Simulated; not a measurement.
Two members of one family (Series Mo(N)X3), computed with an electronic-structure code in the gas phase; def2 core potentials for Mo, no spin–orbit coupling. The two geometries come from different levels. Binding counts from free atoms in the multiplicity of their measured ground term, without zero-point energy. Names give formal oxidation states. The structures are stationary points that may keep the symmetry of their start. Remarks come from the PBE and PBE0 runs and from stability tests at other levels; not every state was tested.

First: MoN(OH)3 (singlet, charge 0, B3LYP-D4/def2-SVP geometry).

```xyz
8

Mo    0.027   -0.023    0.019
N    -1.083    0.895   -0.760
O    -0.714   -1.751    0.164
H    -1.590   -1.975   -0.180
O     0.300    0.783    1.704
H    -0.165    1.585    1.980
O     1.585    0.001   -1.046
H     1.639    0.485   -1.880
```

| level | HOMO (eV) | LUMO (eV) | gap (eV) | binding per atom (eV) |
| --- | --- | --- | --- | --- |
| PBE-D4/def2-TZVPD | -7.05 | -2.45 | 4.59 | 4.37 |
| B97M-V/def2-TZVP | -7.42 | -2.26 | 5.16 | 4.07 |
| B3LYP-D4/def2-TZVP | -8.35 | -1.84 | 6.51 | 4.13 |
| PBE0-D4/def2-SVP | -8.52 | -1.44 | 7.08 | 4.04 |
| PBE0-D4/def2-TZVP | -8.60 | -1.58 | 7.03 | 4.01 |

Metal–donor distances: 1 × N 1.64 Å, 3 × O 1.89 Å. Remarks: restricted SCF unstable in HF.

Second: MoN(NH2)3 (singlet, charge 0, PBE-D4/def2-SVP geometry).

```xyz
11

Mo    0.298   -0.057   -0.153
N     1.745   -0.334   -0.895
N     0.354   -1.153    1.470
H     1.134   -1.751    1.753
H    -0.401   -1.211    2.162
N    -1.046   -0.638   -1.453
H    -2.060   -0.599   -1.303
H    -0.844   -1.024   -2.380
N     0.280    1.870    0.196
H    -0.488    2.375    0.651
H     1.030    2.522   -0.048
```

**Question.** Estimate the same table for the second.

**Answer.** 
```json
{"level": "PBE-D4/def2-TZVPD", "HOMO (eV)": "-5.66", "LUMO (eV)": "-1.72", "gap (eV)": "3.94", "binding per atom (eV)": "3.90"}
{"level": "B97M-V/def2-TZVP", "HOMO (eV)": "-5.90", "LUMO (eV)": "-1.50", "gap (eV)": "4.40", "binding per atom (eV)": "3.65"}
{"level": "B3LYP-D4/def2-TZVP", "HOMO (eV)": "-6.64", "LUMO (eV)": "-1.06", "gap (eV)": "5.58", "binding per atom (eV)": "3.75"}
{"level": "PBE0-D4/def2-SVP", "HOMO (eV)": "-6.71", "LUMO (eV)": "-0.60", "gap (eV)": "6.11", "binding per atom (eV)": "3.65"}
{"level": "PBE0-D4/def2-TZVP", "HOMO (eV)": "-6.86", "LUMO (eV)": "-0.82", "gap (eV)": "6.04", "binding per atom (eV)": "3.64"}
```

Metal–donor distances: 4 × N 1.65 to 1.96 Å. Remarks: restricted SCF unstable in HF.

Wall times: PBE0-D4/def2-SVP single point (2 runs, 8 to 11 atoms), 1.2 to 1.7 s each on 2 to 4 threads; B3LYP-D4/def2-TZVP single point (3 runs, 8 to 11 atoms), 2.2 to 5.5 s each on 2 to 4 threads; PBE-D4/def2-SVP relaxation (11 atoms), 5.5 s on 2 threads; PBE0-D4/def2-TZVP single point (6 runs, 8 to 11 atoms), 2.1 to 16 s each on 2 to 4 threads; B97M-V/def2-TZVP single point (2 runs, 8 to 11 atoms), 6 to 6.5 s each on 2 to 4 threads; PBE-D4/def2-TZVPD single point (4 runs, 8 to 11 atoms), 2.5 to 26 s each on 2 to 4 threads; B3LYP-D4/def2-SVP relaxation (8 atoms), 12 s on 4 threads. They ran on Arm Neoverse V2 or Intel Xeon 6975P-C. The times give a sense of scale, and aren't a controlled comparison. The hosts were shared, so the times are rough. The program was a development build.
